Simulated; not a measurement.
BCl2Me (CH₃BCl₂). Total charge 0; triplet. Geometry PBE-D4/def2-SVP, that of the neutral singlet; atoms count from 1.

| atom | x (Å) | y (Å) | z (Å) |
| --- | --- | --- | --- |
| B1 | 0.3561 | -0.5752 | 0.4319 |
| Cl2 | 1.3685 | -0.1642 | 1.8200 |
| Cl3 | 0.0757 | -2.2879 | 0.1068 |
| C4 | -0.3025 | 0.5396 | -0.4443 |
| H5 | -1.2509 | 0.8461 | 0.0538 |
| H6 | -0.5701 | 0.1902 | -1.4598 |
| H7 | 0.3232 | 1.4514 | -0.5084 |

At PBE0-D4/def2-TZVP a singlet of charge 0 lies 5.83 eV below the triplet at the same geometry.

Problem. Estimate the Mulliken populations from the PBE0/def2-TZVP orbitals of the program.

Solution. 
```tsv
atom	charge (e)	spin (α − β)
B1	-0.10	0.87
Cl2	0.01	0.44
Cl3	0.13	0.62
C4	-0.44	-0.02
H5	0.13	0.05
H6	0.12	0.01
H7	0.14	0.03
```
Mulliken values and Mayer orders depend strongly on the basis.

Problem. Where does the spin sit?

Solution. Summed by element: B 0.87, Cl 1.06, C -0.02, H 0.09, of 2 unpaired in all. Largest on single atoms: B1 0.87, Cl3 0.62, Cl2 0.44.

Problem. And the Mayer bond orders between bonded heavy atoms (over 0.3)?

Solution. B1–Cl2 1.02 (1.77 Å); B1–Cl3 0.97 (1.77 Å); B1–C4 1.07 (1.56 Å). Values over 0.3 also appear between atoms too far apart for a bond (Cl2–Cl3 0.36 at 3.02 Å); they arise where an orbital or an unpaired electron spreads over both atoms.
